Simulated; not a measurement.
Reactions of AlBFH3 (`F[BH][AlH2]`).

Computed with an electronic-structure code on PBE0-D4/def2-TZVP structures; ΔE is electronic, products minus reactants. CCSD(T)/CBS is the MP2 limit (def2-TZVPP, def2-QZVPP) plus CCSD(T) − MP2 in def2-TZVPP, frozen cores. This one scheme is used for every species. Double bonds are as drawn, so ΔE can hold a change between cis and trans. Functionals use def2-TZVPP. For As, Ge outer-core shells are correlated without core-valence functions, which leaves a few kJ/mol of doubt a bond. Scalar relativity is left out up to krypton. Each species was taken in one conformer, which may not be the lowest. Close contacts that the SMILES don't draw, and that count in the energies: O···B 1.68 Å in `BCO`.

| reaction | r2SCAN-D4 (kJ/mol) |
| --- | --- |
| `F[BH][AlH2]` + `[AsH3]` → `FB[AsH2]` + `[AlH3]` | -56 |
| `F[BH][AlH2]` + `C/C=C/S` → `C/C=C\[S][AlH2]` + `BF` | -166 |
| `F[BH][AlH2]` + `O=CN[SiH3]` → `O=C[N]([AlH2])[SiH3]` + `BF` | -134 |
| `F[BH][AlH2]` + `BCO` → `OC[BH][AlH2]` + `BF` | -8 |
| `F[BH][AlH2]` + `C=N` → `C=NBF` + `[AlH3]` | -142 |
| `F[BH][AlH2]` + `FCS` → `FBSCF` + `[AlH3]` | -128 |
| `F[BH][AlH2]` + `N[SiH](N)[SiH3]` → `N[Si](N)([AlH2])[SiH3]` + `BF` | -32 |
| `F[BH][AlH2]` + `C[Si](O)(F)F` → `C[Si](F)(F)[O][AlH2]` + `BF` | -208 |
| `F[BH][AlH2]` + `C[NH][GeH3]` → `C[N]([GeH3])BF` + `[AlH3]` | -191 |
| `F[BH][AlH2]` + `O[SiH2]O` → `O[SiH2][O][AlH2]` + `BF` | -206 |

**Question.** Give the CCSD(T)/CBS values in the same order. (An estimate is asked.)

**Answer.** The calculation gave: -55, -162, -139, -12, -129, -121, -31, -211, -189, -208 kJ/mol.

Largest T1 diagnostic: 0.015, for `O=C[N]([AlH2])[SiH3]`.

Wall-clock times of runs on species here (4 to 14 atoms): PBE0-D4/def2-TZVPP single point (23 runs), 0.3 to 6.5 s each on 2 to 4 threads; CCSD(T)/def2-QZVPP single point (4 runs), 4.8 s to 2.5 min each on 2 threads; MP2/def2-QZVPP single point (19 runs), 4.9 to 44 s each on 2 to 4 threads; CCSD(T)/def2-TZVPP single point (23 runs), 0.8 s to 19 min each on 2 to 4 threads. They ran on various AMD EPYC, Arm Neoverse and Intel Xeon processors (where recorded). Some hosts were shared, so the times are rough. The program was a development build.
